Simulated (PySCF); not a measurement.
Species: C5H12Se.
Atom-mapped SMILES: `[CH3:1][CH2:2][Se:3][CH:4]([CH3:5])[CH3:6]` (hydrogens: H7, H8, H9 on C1; H10, H11 on C2; H12 on C4; H13, H14, H15 on C5; H16, H17, H18 on C6)

The closed-shell SCF was solved with PySCF and density fitting under several settings on one GFN2-xTB geometry (grid level 2 and gas phase unless stated).

```csv
settings,basis functions,SCF cycles,E (Eh),HOMO (eV),LUMO (eV),dipole (D)
PBE0/pcSseg-1,186,11,-2598.4984,-5.93,0.50,1.68
PBE0/def2-SVPD,237,11,-2598.3598,-5.93,0.16,1.77
```

Problem. Estimate the row for these settings: X3LYP/STO-3G, energy threshold 1e-11 Eh.

Solution. 
```tsv
settings	basis functions	SCF cycles	E (Eh)	HOMO (eV)	LUMO (eV)	dipole (D)
X3LYP/STO-3G, energy threshold 1e-11 Eh	55	13	-2570.0765	-3.21	4.81	1.49
```

Problem. Over all rows, what range does the HOMO–LUMO gap span?

Solution. From 6.09 eV (PBE0/def2-SVPD) to 8.02 eV (X3LYP/STO-3G, energy threshold 1e-11 Eh). The functional of the narrowest has 25 % exact exchange, that of the widest 22 % exact exchange.

Problem. Compare two rows with the functional PBE0: PBE0/pcSseg-1 and PBE0/def2-SVPD. Which energy is lower, and by how much?

Solution. PBE0/pcSseg-1 (186 functions) lies 0.1386 Eh or 87 kcal/mol below PBE0/def2-SVPD (237 functions). The smaller set gives the lower energy; the two sets aren't nested, so the variational bound doesn't order them by size.

Whole jobs, the steps after the SCF included, on one thread of an AMD EPYC 7R43, shared host:

```
                               settings                                                                                    work after the SCF  wall time  peak memory
                          PBE0/pcSseg-1                            shieldings, charges and field gradients, density and orbital grids written       59 s     0.82 GiB
                         PBE0/def2-SVPD  6 singlets by full TDDFT, 2 Tamm–Dancoff triplets, polarisability, density and orbital grids written       85 s     0.98 GiB
X3LYP/STO-3G, energy threshold 1e-11 Eh                                                             25 singlets by full TDDFT, polarisability       16 s     0.45 GiB
```

Cycle counts include a coarse-grid stage where the run had one.

The values belong to the conformer `[CH3:1][CH2:2][Se:3][CH:4]([CH3:5])[CH3:6]`: C1–C2–Se3–C4 83°, C2–Se3–C4–C5 89°.
